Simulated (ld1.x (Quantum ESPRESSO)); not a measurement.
# Scattering properties, PAW potential for Ni

```
Element                 : nickel
Generator               : ld1.x (Quantum ESPRESSO) 7.5
Type                    : PAW
Functional              : LDA (PZ)
Relativity              : scalar-relativistic
Frozen core             : [Ar]
Valence charge          : 10
Reference configuration : 3d8 4s1.5 4p0 (charge +0.5)
Partial waves           : 4s (bound): rcut 2.10, rcutus 2.55 bohr; 4s channel at 4.05 Ry: rcut 2.10, rcutus 2.55 bohr; 4p (bound, empty): rcut 2.00, rcutus 2.75 bohr; 4p channel at 2.6 Ry: rcut 2.00, rcutus 2.75 bohr; 3d (bound): rcut 1.25, rcutus 1.45 bohr; 3d channel at -0.6 Ry: rcut 1.25, rcutus 1.45 bohr
Local potential         : all-electron potential smoothed inside 2.35 bohr (lloc = -1)
Core correction         : Bessel-smoothed model core inside 1.15 bohr
Augmentation charge     : PSQ, inside the norm-conserving radii
```

The phase is arctan(r·u′/u) with u = r·R(r), unwrapped; energies in Ry, scanned from -3 to 5 Ry. A pole is an energy at which the radial function vanishes at the test radius. The pseudo phase is shifted by a multiple of π to meet the all-electron one at the reference energy, and phase errors are pseudo minus all-electron; the curves can meet again beyond the range given. Levels narrower than the energy grid can be missing from the lists of poles.

| channel | radius (bohr) | reference energy (Ry) | poles, all-electron | poles, pseudo | unbroken range about the reference energy with phases within 0.05 rad | phase error 1 Ry above the reference energy (rad) |
| --- | --- | --- | --- | --- | --- | --- |
| s | 3.00 | -0.70 | 0.13 | 0.13 | the whole range | -0.001 |
| p | 3.00 | -0.32 | 0.98 | 0.98 | the whole range | -0.001 |
| d | 3.00 | -0.99 | -0.95, 2.54 | -0.95, 2.57 | below 4.3 | -0.000 |

Phases in the s channel:

```csv
E (Ry),all-electron,pseudo
-3.00,1.336,1.336
-2.76,1.320,1.320
-2.52,1.300,1.299
-2.28,1.274,1.273
-2.04,1.238,1.238
-1.80,1.188,1.187
-1.56,1.106,1.105
-1.32,0.955,0.954
-1.08,0.594,0.593
-0.84,-0.313,-0.313
-0.60,-1.072,-1.072
-0.36,-1.357,-1.357
-0.12,-1.489,-1.490
0.12,-1.568,-1.569
0.36,-1.625,-1.626
0.60,-1.671,-1.673
0.84,-1.715,-1.717
1.08,-1.760,-1.763
1.32,-1.813,-1.816
1.56,-1.880,-1.884
1.80,-1.976,-1.982
2.04,-2.131,-2.142
2.28,-2.422,-2.443
2.52,-2.994,-3.025
2.76,-3.690,-3.709
3.00,-4.101,-4.108
3.24,-4.306,-4.309
3.48,-4.422,-4.423
3.72,-4.495,-4.495
3.96,-4.546,-4.546
4.20,-4.584,-4.584
4.44,-4.613,-4.614
4.68,-4.638,-4.638
4.92,-4.658,-4.659
```

Time and hardware: the run behind this took 1.6 s on one thread (processor not recorded).
